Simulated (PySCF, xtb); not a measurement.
C4H6BNO, SMILES CC1=CB(O)C=N1.

GFN2-xTB (xtb) at its own geometry gives an orbital gap of 1.63 eV and a dipole moment of 3.03 D.

Geometry: PBE-D3(BJ)/def2-SVP. The structure was generated by enumeration, and PubChem lists no compound with its InChIKey, so it may never have been made. Other conformers were not sampled.

Q: What does PySCF with PBE/def2-TZVP give? (Estimate from the structure and the level; the computed values follow.)

A: gap 2.39 eV (levels -5.78 and -3.39 eV), dipole 2.50 D.
